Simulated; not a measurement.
A nudged elastic band was laid between two geometries of CH5BO + FH (10 atoms, charge 0, multiplicity 1).

All numbers below come from RKS PBE-D4/6-31G* in the program.

```yaml
movable_images: 5
climbing_image: yes
spring: 5.0 eV/Å²
optimiser: quadratic models (default)
start_path: through a guess of the saddle point
force_threshold: 0.05 eV/Å
iteration_limit: 60
end_points: relaxed
```

First end point:

```xyz
10
Properties=species:S:1:pos:R:3
B 0.002 -0.286 -0.152
H -0.070 -0.504 1.058
C 1.384 -0.084 -0.854
H 2.086 -0.902 -0.608
H 1.306 0.002 -1.950
H 1.843 0.843 -0.463
O -1.154 -0.289 -0.877
H -1.939 -0.415 -0.310
F 0.093 2.048 1.229
H 0.116 1.143 1.519
```

Last end point:

```xyz
10
Properties=species:S:1:pos:R:3
B -0.285 0.264 -0.560
H 0.792 1.047 3.243
C 1.169 -0.136 -1.030
H 1.210 -1.003 -1.711
H 1.652 0.717 -1.540
H 1.802 -0.363 -0.153
O -1.451 -0.337 -0.952
H -1.269 -1.065 -1.574
F -0.439 1.287 0.307
H 0.487 1.144 2.563
```

(1) Which bonds break or form, and what moves?

(2) What energy profile does the band end with?

(3) What is the geometry of the highest image?

(4) What are the harmonic wavenumbers there?

The band took 22 iterations and of the order of 3 core-minutes.

Results:

(1) Bonds broken: B1–H2, F9–H10. Bonds formed: B1–F9, H2–H10. CH5BO + FH becomes CH4BFO + H2.

(2) The run converged. The highest image is number 1 of 0 to 6, 0.042 eV above the first end and 1.643 eV above the last; the last end lies 1.601 eV below the first. A vibrational analysis at the climbing image gives one clearly imaginary mode, 128i cm⁻¹: a first-order saddle point. The orbitals stay closed-shell, which can raise the energy where a bond breaks towards radicals; this wasn't checked here.

```csv
image,path coordinate (Å),energy (eV),B1–H2 (Å),F9–H10 (Å),B1–F9 (Å)
0,0.00,0.000,1.23,0.95,2.71
1,1.78,0.042,1.23,0.95,2.62
2,3.16,0.001,1.23,0.95,2.73
3,4.55,-0.272,1.76,1.64,1.50
4,5.93,-1.408,2.46,2.33,1.35
5,7.32,-1.584,3.36,2.50,1.35
6,8.70,-1.601,4.03,2.44,1.35
```

(3) 
```xyz
10
Properties=species:S:1:pos:R:3
B 0.053 -0.295 -0.027
H -0.046 -0.308 1.200
C 1.422 -0.091 -0.765
H 1.666 -0.979 -1.378
H 1.351 0.761 -1.465
H 2.267 0.098 -0.085
O -1.067 -0.570 -0.759
H -1.853 -0.683 -0.191
F -0.123 2.200 0.764
H -0.003 1.423 1.297
```

(4) 128i, 70, 108, 277, 342, 370, 449, 559, 753, 832, 898, 1019, 1040, 1179, 1298, 1408, 1447, 1451, 2384, 2983, 3049, 3081, 3680, 3692 cm⁻¹.

Run time: 3.3 min on 1 thread of Arm Neoverse V2 (shared host), peak memory 0.12 GiB.
